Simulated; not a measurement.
Ideal-gas functions of AlBH4S2 (`[AlH2][S]BS`) at 500 K and 1 bar, from a frequency run at PBE0-D4/def2-TZVP.

Molar mass 105.96 g/mol, point group Cs (symmetry number 1), electronic degeneracy 1, moments of inertia 90.035, 258.293, 348.328 u Å². Harmonic wavenumbers (cm⁻¹, unscaled): 94, 148, 158, 283, 460, 473, 507, 581, 611, 790, 807, 857, 911, 1132, 1930, 1965, 2641, 2663.

Use S(trans) = R[1.5 ln M + 2.5 ln T − 1.1517]; rotational temperatures θ = 24.2544 K / I; S(rot) = R[ln(√π/σ · √(T³/θAθBθC)) + 1.5]; for each mode x = 1.438777 ν̃/T, S = R[x/(eˣ − 1) − ln(1 − e⁻ˣ)] and H = RT x/(eˣ − 1); 1 cm⁻¹ = 0.0119627 kJ/mol; R = 8.31446 J/(mol·K).

**Question.** By hand: the entropy, in J/(mol·K).

**Answer.** Translation 177.8. Rotation: θ = 0.2694, 0.0939, 0.0696 K, giving 121.1. Vibration, mode by mode: 19.21, 15.47, 14.94, 10.25, 6.56, 6.36, 5.87, 4.95, 4.62, 3.07, 2.96, 2.64, 2.34, 1.41, 0.21, 0.19, 0.04, 0.03, in all 101.1. Electronic 0.0. Sum 400.0 J/(mol·K).

**Question.** By hand: H − E and G − E in kJ/mol, counted from the electronic energy.

**Answer.** Zero-point energy ½ × 17011 × 0.0119627 = 101.7; thermal vibration 26.5; translation, rotation and pV give 4 RT = 16.6. H − E = 144.8 kJ/mol, and G − E = 144.8 − 500 × 400.0/1000 = -55.2 kJ/mol.

Vibration gives 25 % of the entropy, 34.7 J/(mol·K) of it from the modes under 150 cm⁻¹: soft modes count most, and the harmonic formula is weakest for them. The sum counts one conformer and one mirror image; others add a mixing term.

Wall-clock times of runs on this molecule (8 atoms): PBE0-D4/def2-TZVP relaxation, 35 s; PBE0-D4/def2-TZVP vibrational analysis, 2.4 min. They ran on 2 threads of Arm Neoverse V1. The hosts were shared with other jobs. The program was a development build.
